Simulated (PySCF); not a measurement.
Intended: ClF, charge +1, doublet, at a GFN2-xTB geometry (a state made from the parent by changing its charge; the spin is typed, not shown lowest), CAMB3LYP/aug-cc-pVDZ in PySCF.

Input for PySCF:
```python
from pyscf import gto, scf, dft

mol = gto.M(
    atom='''
F    -0.00000000   -0.00000000   -1.04610145
Cl    0.00000000    0.00000000    0.55381842
''',
    basis='aug-cc-pvdz',
    charge=1,
    spin=1,
    verbose=4,
)

mf = dft.UKS(mol)
mf.xc = 'camb3lyp'
mf.omega = 0.6236
mf.kernel()
```

The log (banner, timings and long lists left out):

```
PySCF version 2.14.0

[INPUT] verbose = 4
[INPUT] num. atoms = 2
[INPUT] num. electrons = 25
[INPUT] charge = 1
[INPUT] spin (= nelec alpha-beta = 2S) = 1
[INPUT] symmetry False subgroup None
[INPUT] Mole.unit = angstrom
[INPUT] Symbol           X                Y                Z      unit          X                Y                Z       unit  Magmom
[INPUT]  1 F      0.000000000000   0.000000000000  -1.046101450000 AA    0.000000000000   0.000000000000  -1.976845239010 Bohr   0.0
[INPUT]  2 Cl     0.000000000000   0.000000000000   0.553818420000 AA    0.000000000000   0.000000000000   1.046565136539 Bohr   0.0

nuclear repulsion = 50.6051051611478
number of shells = 16
number of NR pGTOs = 85
number of NR cGTOs = 50
basis = aug-cc-pvdz
ecp = {}

******** <class 'pyscf.dft.uks.UKS'> ********
method = UKS
initial guess = minao
damping factor = 0
level_shift factor = 0
DIIS = <class 'pyscf.scf.diis.CDIIS'>
diis_start_cycle = 1
diis_space = 8
diis_damp = 0
SCF conv_tol = 1e-09
SCF conv_tol_grad = None
SCF max_cycles = 50
direct_scf = True
direct_scf_tol = 1e-13
number electrons alpha = 13  beta = 12
XC library pyscf.dft.libxc version 7.1.2
    S. Lehtola, C. Steigemann, M. J. T. Oliveira, and M. A. L. Marques,  SoftwareX 7, 1–5 (2018)
XC functionals = camb3lyp
    T. Yanai, D. P. Tew, and N. C. Handy,  Chem. Phys. Lett. 393, 51 (2004)
radial grids:
    Treutler-Ahlrichs [JCP 102, 346 (1995); DOI:10.1063/1.469408] (M4) radial grids

becke partition: Becke, JCP 88, 2547 (1988); DOI:10.1063/1.454033
pruning grids: <function nwchem_prune>
grids dens level: 3
symmetrized grids: False
atomic radii adjust function: <function treutler_atomic_radii_adjust>
small_rho_cutoff = 0
Set gradient conv threshold to 3.16228e-05
tot grids = 33144
init E= -560.069891631071

cycle= 1 E= -559.385789153915  delta_E= 0.684  |g|= 0.37  |ddm|= 1.04
cycle= 2 E= -559.431458002134  delta_E= -0.0457  |g|= 0.269  |ddm|= 0.493
cycle= 3 E= -559.453279517871  delta_E= -0.0218  |g|= 0.152  |ddm|= 0.235
cycle= 4 E= -559.460704142113  delta_E= -0.00742  |g|= 0.00912  |ddm|= 0.0712
cycle= 5 E= -559.460836709386  delta_E= -0.000133  |g|= 0.00526  |ddm|= 0.0162
cycle= 6 E= -559.460876091664  delta_E= -3.94e-05  |g|= 0.00241  |ddm|= 0.00799
cycle= 7 E= -559.460894001532  delta_E= -1.79e-05  |g|= 0.00124  |ddm|= 0.00691
cycle= 8 E= -559.460898609776  delta_E= -4.61e-06  |g|= 0.00016  |ddm|= 0.00508
cycle= 9 E= -559.460898682107  delta_E= -7.23e-08  |g|= 7.19e-05  |ddm|= 0.000512
cycle= 10 E= -559.460898697428  delta_E= -1.53e-08  |g|= 3.64e-05  |ddm|= 0.000187
cycle= 11 E= -559.460898702756  delta_E= -5.33e-09  |g|= 9.27e-06  |ddm|= 0.000164
cycle= 12 E= -559.460898702971  delta_E= -2.15e-10  |g|= 3.86e-06  |ddm|= 3.49e-05
Extra cycle  E= -559.460898702975  delta_E= -4.43e-12  |g|= 4.51e-06  |ddm|= 5.04e-06
converged SCF energy = -559.460898702975  <S^2> = 0.75432682  2S+1 = 2.0043222
```

Q: Diagnose this run.

A: Omega was given in inverse ångström, but PySCF reads inverse bohr. The run ends without an error, but with the wrong result: -559.46090 Eh against -559.49647 Eh for the correct input (22.32 kcal/mol). Mend: drop the line or give bohr^-1.
```diff
 mf.xc = 'camb3lyp'
-mf.omega = 0.6236
 mf.kernel()
```
